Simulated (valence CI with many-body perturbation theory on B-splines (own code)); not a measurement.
Questions on Bh⁷⁵⁺

Method: relativistic CI+MBPT: four valence electrons over a frozen Dirac-Fock core [Ar] 3d10, radial functions for each j: 11 s, 11 p, 9 d, 7 f, 5 g, 2 h, 1 i, with the one-electron correlation potential Σ1, the two-electron term Σ2, the three-electron term Σ3, Breit, model QED; selected CI, second order for the rest (own B-spline code, finite nucleus).

No measured spectrum was set against this ion. As an estimate, large intervals hold to a few tenths of a per cent, small ones and those within an open d or f shell to about a per cent.

Levels are named by their leading jj configuration (3d3/2^4 stands for four electrons in 3d with j = 3/2), which in mixed levels can hold well under half, so a name can repeat and another be missing.

Rates and lifetimes use the calculated energies. Strong lines usually hold to 10 to 20 %, long lifetimes can be off by a factor of two.

Problem. What is the ground level?

Solution. (4s^2 4p1/2^2) J=0, composition 67 % 4s2.4p2 3P + 32 % 4s2.4p2 1S.

Problem. Where does the other parity begin?

Solution. At (4s 4p1/2^2 4p3/2) J=2, 916.9 eV.

Problem. How well does LS coupling describe the low levels?

Solution. Among the lowest 20 levels the leading LS term, summed over configurations, holds 52 % on average. For single configurations the figures are 52 % in LS and 95 % in jj coupling. Terms mix most in the J = 2 level at 1356.4 eV, where the leading one holds 26 %.

Problem. Name the longest-lived excited levels whose lifetime is computed, and their main decay.

Solution. (4s^2 4p1/2 4p3/2) J=2 at 728.1 eV lives 2.27 ns, mostly by E2 to (4s^2 4p1/2^2) J=0; (4s^2 4p1/2 4p3/2) J=1 at 721.4 eV lives 481 ps, mostly by M1 to (4s^2 4p1/2^2) J=0.

Problem. What are the static dipole polarisabilities of the lowest levels?

Solution. (4s^2 4p1/2^2) J=0 0.00274 bohr³, of which the core gives 0.000336.

Problem. What is the ionisation energy?

Solution. 6651.1 eV; NIST lists 6650 ± 100 eV (theoretical).

The run behind this took 5.2 min on one thread of Intel Xeon Platinum 8488C (Sapphire Rapids). The host was shared with other jobs.
